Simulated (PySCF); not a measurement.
SMILES C=C/N=C1/C[Se]CC1=O, C₆H₇NOSe

Geometry (Å), atoms numbered from 1 in this order:
```xyz
16

C     3.226    0.336   -0.026
C     2.022   -0.201    0.173
N     0.954    0.596    0.472
C    -0.263    0.350    0.201
C    -1.329    1.270    0.689
Se   -2.900    0.127    1.024
C    -2.271   -1.001   -0.454
C    -0.775   -0.824   -0.573
O    -0.079   -1.565   -1.223
H     3.362    1.403   -0.030
H     4.081   -0.276   -0.245
H     1.880   -1.278    0.135
H    -1.603    1.998   -0.080
H    -1.031    1.796    1.594
H    -2.533   -2.047   -0.284
H    -2.748   -0.675   -1.383
```

Level of theory: GIAO HF/pcSseg-1 magnetisability, rotational g tensor and spin-rotation constants, non-relativistic, gas phase (PySCF 2.14.0). Geometry: GFN2-xTB.

The calculation is non-relativistic, which matters for the atoms heavier than Zn.

(1) What are the magnetisability and the molar susceptibility?

(2) Split it along the inertial axes a, b, c into diamagnetic and paramagnetic parts about the centre of mass, with the quadrupole moment.

(3) And the rotational g tensor?

## Answers

(1) Isotropic -1403 × 10⁻³⁰ J/T², or -84.5 × 10⁻⁶ cm³/mol; principal values -1655, -1331, -1222 × 10⁻³⁰ J/T², anisotropy 390 × 10⁻³⁰ J/T² (root of half the summed squared differences of the principal values). The susceptibility is in cgs units.

(2) 
| axis | χ (10⁻⁶ cm³/mol) | diamagnetic (10⁻⁶ cm³/mol) | paramagnetic (10⁻⁶ cm³/mol) | summed x² of all electrons (Å²) | quadrupole Θ (D Å) |
| --- | --- | --- | --- | --- | --- |
| a | -77.5 | -542.8 | 465.3 | 418.9 | -0.37 |
| b | -78.5 | -1881.9 | 1803.4 | 103.3 | -2.16 |
| c | -97.4 | -2215.7 | 2118.3 | 24.6 | +2.53 |

Anisotropies 2χaa − χbb − χcc = +20.9 and 2χbb − χaa − χcc = +18.0 × 10⁻⁶ cm³/mol. Θ is traceless in Buckingham's convention.

(3) 
```csv
axis,rotational constant (GHz),g,nuclear part,electronic part
a,2.8415,-0.0553,0.5658,-0.6211
b,0.6244,-0.0116,0.5174,-0.5290
c,0.5291,-0.0058,0.5207,-0.5265
```
Asymmetric top; isotopes 12C, 1H, 14N, 16O, 80Se; no vibrational averaging.

The PySCF run behind this (16 atoms in its input) took 29 s of wall time on one thread of Arm Neoverse V1, with a peak memory of 1 GiB. The host was shared with other jobs.
